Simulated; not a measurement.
Molecule: CSi2, charge -1, multiplicity 2. 
Coordinates optimised at B3LYP-D3(BJ)/def2-TZVP:
```xyz
3

Si     0.0000     0.0000    -1.7136
C      0.0000     0.0000     0.0000
Si     0.0000     0.0000     1.7136
```
Charge -1, spin multiplicity 2.

Basis-set convergence of Hartree-Fock and CCSD(T) correlation energies (hartree) with the program. Frozen core in correlated methods unless marked; unrestricted references for open shells; no spin-orbit coupling. No relativistic terms.

The UHF reference is spin-contaminated (<S^2> 0.33 over the pure value in the largest basis). The T1 diagnostic of CCSD in the largest basis is 0.051, which is high, so the coupled-cluster rows are less sure than usual.

```
basis            functions       E(HF)  E(corr, CCSD(T))
---------------  ---------  ----------  ----------------
aug-cc-pV(D+d)Z         87  -615.65839          -0.34314
aug-cc-pV(T+d)Z        156           …                 …
```

**Question.** Complete the blanks.

**Answer.** 
- aug-cc-pV(T+d)Z, E(HF): -615.68109
- aug-cc-pV(T+d)Z, E(corr, CCSD(T)): -0.39558
